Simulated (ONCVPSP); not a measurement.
# Pseudopotential generation for caesium: ONCV, PBE, scalar-relativistic.

ONCVPSP 4.0.1 input, shortened (lines: element, Z, core and valence counts, functional; n l f; lmax; l rc ep ncon nbas qcut; lloc lpopt rc5 dvloc0; l nproj debl; icmod fcfact rcfact), PBE, scalar-relativistic:

```
  Cs 55.00   11    1        4      upf
    1    0    2.00
    2    0    2.00
    2    1    6.00
    3    0    2.00
    3    1    6.00
    3    2   10.00
    4    0    2.00
    4    1    6.00
    4    2   10.00
    5    0    2.00
    5    1    6.00
    6    0    1.00
    2
    0    4.00    0.00    4    7    1.30
    1    3.40    0.47    4    7    2.00
    2    3.40    0.18    4    8    3.00
    2    5    3.40    0.00
    0    3    1.90
    1    2    0.80
    2    0    1.00
    0    0.00    0.00
```

In the d channel the program set the typed energies aside and used 0.050 Ha.

All-electron outer shells of the reference configuration (PBE, scalar-relativistic, ld1.x):

| shell | level (eV) | outermost node (bohr) | outermost maximum (bohr) |
| --- | --- | --- | --- |
| 6s | -2.09 | 2.11 | 4.80 |

What the tests gave:

```json
{"Cutoffs needed": "0.8 Ha and 2.6 Ha (the cutoffs (Ha) at which the residual kinetic energy of the hardest occupied pseudo-wave falls to 1 and 0.1 mHa per electron) The cutoffs count occupied waves only; projector 3 of the s channel, the hardest unoccupied one, needs 13 Ha at the loose tolerance.", "Ghost test": "ghosts flagged at negative energy: p at -22.2 eV; GHOST(+) flagged for s at 77.7 eV; a true bound ghost makes a file unfit for plane-wave use", "Configuration tests": "1 of 2 tests not solved or not reliable"}
```

Generation and tests took about 3.7 s on one core of a shared server CPU.
